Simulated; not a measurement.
# Energy profile

The step: CH₅B ([BH2][CH3]) + H₂O + H₂O → BH₃O ([BH2][OH]) + CH₄ + H₂O; bonds formed: C2–H7, H5–O8; dative contacts that become bonds: B1–O6; bonds broken: B1–C2, H5–O6, H7–O8 (atoms numbered as in the saddle structure below).

```xyz
13
angstrom
B -0.7425 -0.7131 0.1733
C 0.2587 0.3307 1.2068
H -0.1485 -1.7584 0.0005
H -1.7315 -0.8202 0.8583
H 0.2861 0.2194 -1.5390
O -1.0575 -0.0181 -1.1293
H 0.8092 0.2050 -0.0401
O 1.2814 0.3553 -1.2226
H -0.2887 1.2582 1.3705
H 1.3328 0.5767 1.2822
H 0.1279 -0.3446 2.0517
H -1.6438 -0.5688 -1.6504
H 1.5163 1.2779 -1.3618
```

Electronic energies by CCSD(T) at an estimated basis limit (MP2 extrapolated from triple and quadruple zeta, plus CCSD(T) − MP2 in triple zeta), on PBE0-D4/def2-TZVP structures; CH9BO2, closed shell; no counterpoise correction. Basis: def2-TZVPP and def2-QZVPP; cores frozen in the correlated methods. Extrapolation: Hartree–Fock as exp(−7.88 √X), correlation as X^−2.97.

Problem. Give the profile in kcal/mol, counted from the separated reactants. (Judge from chemistry; the value comes from the calculation.)

Solution. Computed:
| point | kcal/mol |
| --- | --- |
| separated: CH5B (linked as [BH2][CH3]; B1, C2, H3, H4, H9, H10, H11; singlet) + H2O (H5, O6, H12; singlet) + H2O (H7, O8, H13; singlet) | 0.00 |
| start structure | -21.98 |
| saddle | 11.73 |
| end structure | -39.15 |
| separated: BH3O (linked as [BH2][OH]; B1, H3, H4, O6, H12; singlet) + CH4 (C2, H7, H9, H10, H11; singlet) + H2O (H5, O8, H13; singlet) | -34.03 |

T1 diagnostic: at most 0.014.

The step is the kind of ligand exchange by which a precursor binds to a hydroxyl group, or is hydrolysed, in atomic layer deposition of oxides.

For scale, one of the runs: CCSD(T)/def2-TZVPP, 250 basis functions (an equivalent command: `dft run in.yaml --threads 4`). Hardware: 4 CPU threads, shared host. Wall time 35 s; peak host memory 6.1 GiB.
